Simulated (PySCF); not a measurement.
C$_{2}$H$_{8}$BFO, singlet, geometry from GFN2-xTB. Base run: PySCF with PBE/6-31G.

Input for PySCF:
```python
from pyscf import gto, scf, dft, solvent

mol = gto.M(
    atom='''
B     0.258629   -1.223619    0.127330
H     0.884912   -1.160325    1.139603
H     0.757109   -1.750045   -0.810704
F    -1.039604   -1.599601    0.329232
C     1.316584    1.000845   -0.669236
O     0.073873    0.390041   -0.386002
C    -0.705875    1.144395    0.527579
H     1.931717    1.090500    0.231799
H     1.830485    0.369050   -1.390264
H     1.145499    1.991623   -1.098420
H    -0.942488    2.116555    0.087864
H    -0.178892    1.283551    1.476588
H    -1.620296    0.581817    0.701760
''',
    basis='6-31g',
    charge=0,
    spin=0,
    verbose=4,
)

mf = dft.RKS(mol)
mf.xc = 'pbe'
mf.kernel()
```

The base run was repeated with changes; each row names its change, and settings that it needs were set with it.

```
change                                                     ΔE vs base (kcal/mol)  dipole (D)  HOMO-LUMO gap (eV)
---------------------------------------------------------  ---------------------  ----------  ------------------
base                                                                       0.000        5.12                6.48
model = SS(V)PE; solvent = chloroform                                      -5.62        5.79                7.09
model = IEF-PCM; solvent = chloroform; vdw_scale = 1.1                         …           …                   …
model = IEF-PCM; solvent = water                                           -7.90        6.08                7.30
model = ddCOSMO; solvent = chloroform                                          …           …                   …
model = IEF-PCM; solvent = chloroform; lebedev_order = 11                  -5.61        5.79                7.08
model = C-PCM; solvent = chloroform                                        -6.15        5.86                7.14
model = IEF-PCM; solvent = chloroform                                      -5.74        5.81                7.10
model = IEF-PCM; solvent = chloroform; lebedev_order = 41                  -5.75        5.81                7.10
model = IEF-PCM; solvent = tetrahydrofuran                                     …           …                   …
model = IEF-PCM; solvent = chloroform; r_probe = 0.5                       -3.10        5.55                6.85
model = COSMO; solvent = chloroform                                        -5.50        5.78                7.07
```

Fill in the missing entries.


- model = IEF-PCM; solvent = chloroform; vdw_scale = 1.1, ΔE vs base (kcal/mol): -7.15
- model = IEF-PCM; solvent = chloroform; vdw_scale = 1.1, dipole (D): 5.91
- model = IEF-PCM; solvent = chloroform; vdw_scale = 1.1, HOMO-LUMO gap (eV): 7.21
- model = ddCOSMO; solvent = chloroform, ΔE vs base (kcal/mol): -4.97
- model = ddCOSMO; solvent = chloroform, dipole (D): 5.77
- model = ddCOSMO; solvent = chloroform, HOMO-LUMO gap (eV): 7.05
- model = IEF-PCM; solvent = tetrahydrofuran, ΔE vs base (kcal/mol): -6.53
- model = IEF-PCM; solvent = tetrahydrofuran, dipole (D): 5.90
- model = IEF-PCM; solvent = tetrahydrofuran, HOMO-LUMO gap (eV): 7.18

The base is the gas phase, so ΔE is the electrostatic part of solvation at a fixed geometry, without cavity and dispersion terms.
